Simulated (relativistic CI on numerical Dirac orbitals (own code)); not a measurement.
## Am81+: q coefficients

These numbers are calculated, not measured: Dirac-Coulomb-Breit CI, orbitals from a KLI potential per configuration, derivatives by finite differences, unscaled Slater integrals, QED left out (own radial code, finite nucleus).

CI space (outside the closed core [Ne]): 3s2 3p2, 3s2 3p 3d, 3s 3p3, 3s2 3d2, 3p4, 3s 3p2 3d, 3p2 3d2, 3s 3p 3d2. Levels of other configurations are missing.

With x = (α/α₀)² − 1 an excitation energy changes as ω = ω₀ + qx; K = 2q/ω₀ is the relative enhancement. Terms are leading LS components, so labels can repeat.

Lowest level 3s2 3p2 3P_0.

| Level | ω₀ (cm⁻¹) | q (cm⁻¹) |
| --- | --- | --- |
| 3s2 3p2 3P_1 | 9806095 | 1.43e+07 |
| 3s2 3p2 1D_2 | 9902598 | 1.429e+07 |
| 3s 3p3 3P°_2 | 11990356 | 1.514e+07 |
| 3s 3p3 1P°_1 | 12234198 | 1.495e+07 |
| 3s2 3p 3d 3F°_2 | 12271578 | 1.45e+07 |
| 3s2 3p 3d 3D°_1 | 12874236 | 1.485e+07 |
| 3s 3p2 3d 3D_1 | 14500795 | 1.538e+07 |
| 3s2 3p 3d 3P°_2 | 14566387 | 1.67e+07 |
| 3s 3p2 3d 3D_2 | 14588631 | 1.54e+07 |
| 3s2 3p 3d 3F°_3 | 14593091 | 1.672e+07 |
| 3s 3p2 3d 3D_3 | 16748804 | 1.758e+07 |
| 3s 3p2 3d 3D_2 | 16912081 | 1.763e+07 |
| 3s2 3p2 3P_2 | 19802027 | 2.865e+07 |

At this charge energies of transitions that change n are usually good to better than 1 %, and those within a shell (Δn = 0) to a few per cent.

Task: Which transition from the lowest level has the largest |K|?

Result: 3s2 3p2 3P_1 at 9806095 cm⁻¹, K = 2.92.
